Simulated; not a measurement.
The numbers below are computed, except where a source is named.
Tl+, configuration [Hg]. Level of theory: Dirac Kohn-Sham, LDA (Slater exchange, Perdew-Wang correlation), spin-unpolarised, spherical densities, point nucleus; speed of light set to 116.481 atomic units (0.85 times the physical value, a model run) (a radial shooting solver on a logarithmic mesh with Libxc functionals).

Spin-orbit splittings of the eigenvalues, e(l+1/2) - e(l-1/2), with zeta = 2 splitting/(2l+1) and mean radii in bohr:

shell  occ.  splitting (eV)  zeta (eV)  <r> j=l-1/2  <r> j=l+1/2
2p        6            3208       2139      0.05131      0.06406
3p        6           717.4      478.3       0.1582       0.1818
3d       10           136.4      54.57       0.1578       0.1646
4p        6           176.2      117.5       0.3739       0.4245
4d       10           29.11      11.64       0.4304       0.4461
4f       14           6.177      1.765       0.4683       0.4775
5p        6           32.42      21.61       0.8928        1.032
5d       10           3.033      1.213        1.355        1.435

Timing: the run behind this needed 0.2 s (wall time) on one thread (processor not recorded).
